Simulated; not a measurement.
Program: an electronic-structure code.

The input (input.yaml):

```yaml
crystal:
  periodic: [false, false, false]
  atoms:
    - { symbol: Ge, position_ang: [0.132651, 0.028803, 0.26141] }
    - { symbol: H, position_ang: [0.053367, 0.034684, 1.814354] }
    - { symbol: O, position_ang: [1.842637, -0.226225, -0.239348] }
    - { symbol: H, position_ang: [2.300199, -0.850037, 0.347866] }
    - { symbol: H, position_ang: [-0.312333, 1.30907, -0.459413] }
    - { symbol: O, position_ang: [-0.942945, -1.260013, -0.386491] }
    - { symbol: H, position_ang: [-0.881077, -2.077883, 0.133821] }
basis:
  gaussian: { orbitals: def2-TZVP }
hamiltonian:
  xc: pbe
  dispersion: d4
neb:
  order_check: false
  images: 7
  f_tol: 0.05
  max_iterations: 8
  max_displacement: 0.5
  optimiser: lbfgs
  final_atoms:
    - { symbol: Ge, position_ang: [-0.72869727, 0.34311683, 0.27593607] }
    - { symbol: H, position_ang: [1.56402724, -0.31538538, 1.6989908] }
    - { symbol: O, position_ang: [1.49891839, -0.00025084, 0.7794625] }
    - { symbol: H, position_ang: [1.39002062, -0.81745734, 0.23422293] }
    - { symbol: H, position_ang: [-0.14101931, 1.09796617, -1.01720652] }
    - { symbol: O, position_ang: [-0.46308482, -1.33903176, -0.51343804] }
    - { symbol: H, position_ang: [-0.92766585, -2.01055869, 0.01423126] }
  initial_path:
    images:
      - { positions_ang: [[0.132651, 0.028803, 0.26141], [0.053367, 0.034684, 1.814354], [1.842637, -0.226225, -0.239348], [2.300199, -0.850037, 0.347866], [-0.312333, 1.30907, -0.459413], [-0.942945, -1.260013, -0.386491], [-0.881077, -2.077883, 0.133821]] }
      - { positions_ang: [[0.0990446, 0.02196721, 0.197495], [0.27134362, 0.02276888, 1.73323895], [1.85736998, -0.16935191, -0.05098916], [2.28028831, -0.87464158, 0.35731199], [-0.41843086, 1.29928903, -0.46809042], [-0.91532657, -1.30461586, -0.43949508], [-0.98179008, -2.03701678, 0.1427277]] }
      - { positions_ang: [[0.06543819, 0.01513141, 0.13358001], [0.48932023, 0.01085377, 1.65212391], [1.87210297, -0.11247881, 0.13736969], [2.26037762, -0.89924616, 0.36675799], [-0.52452873, 1.28950806, -0.47676785], [-0.88770813, -1.34921872, -0.49249915], [-1.08250315, -1.99615056, 0.15163441]] }
      - { positions_ang: [[0.03183179, 0.00829562, 0.06966501], [0.70729685, -0.00106135, 1.57100886], [1.88683595, -0.05560572, 0.32572853], [2.24046693, -0.92385074, 0.37620398], [-0.63062659, 1.2797271, -0.48544527], [-0.8600897, -1.39382158, -0.54550323], [-1.18321623, -1.95528433, 0.16054111]] }
      - { positions_ang: [[-0.00177462, 0.00145983, 0.00575002], [0.92527347, -0.01297647, 1.48989382], [1.90156894, 0.00126738, 0.51408738], [2.22055624, -0.94845532, 0.38564998], [-0.73672445, 1.26994613, -0.49412269], [-0.83247126, -1.43842444, -0.59850731], [-1.28392931, -1.91441811, 0.16944781]] }
      - { positions_ang: [[-0.18350528, 0.08687408, 0.07329653], [1.08496191, -0.08857869, 1.54216806], [1.8009063, 0.00088783, 0.58043116], [2.01292233, -0.91570582, 0.34779321], [-0.58779817, 1.22695114, -0.62489365], [-0.74012465, -1.41357627, -0.57723999], [-1.19486344, -1.93845325, 0.13064368]] }
      - { positions_ang: [[-0.36523595, 0.17228833, 0.14084304], [1.24465036, -0.16418092, 1.59444231], [1.70024366, 0.00050827, 0.64677494], [1.80528843, -0.88295633, 0.30993645], [-0.43887188, 1.18395615, -0.75566461], [-0.64777804, -1.3887281, -0.55597268], [-1.10579758, -1.9624884, 0.09183954]] }
      - { positions_ang: [[-0.54696661, 0.25770258, 0.20838956], [1.4043388, -0.23978315, 1.64671655], [1.59958102, 0.00012872, 0.71311872], [1.59765452, -0.85020683, 0.27207969], [-0.2899456, 1.14096116, -0.88643556], [-0.55543143, -1.36387993, -0.53470536], [-1.01673171, -1.98652354, 0.0530354]] }
      - { positions_ang: [[-0.72869727, 0.34311683, 0.27593607], [1.56402724, -0.31538538, 1.6989908], [1.49891839, -0.00025084, 0.7794625], [1.39002062, -0.81745734, 0.23422293], [-0.14101931, 1.09796617, -1.01720652], [-0.46308482, -1.33903176, -0.51343804], [-0.92766585, -2.01055869, 0.01423126]] }
  spring: -5.0
```

Command:

```bash
$ dft run input.yaml --threads 4 --pin off --max-ram 5120MiB --backend cpu --events-out ev --progress --plain --runs-dir out
```

Problem. What does the program answer?

Solution. The input was rejected before any iteration.

```
Error: invalid value for `neb.spring`: must be finite and > 0; got -5 eV/Å²
```

The PBE-D4/def2-TZVP path search behind this (7 atoms in its input) lasted 0.02 s of wall time on 4 threads of AMD EPYC 9R45 (Zen 5). The host was shared, so the time is rough. The program was a development build.
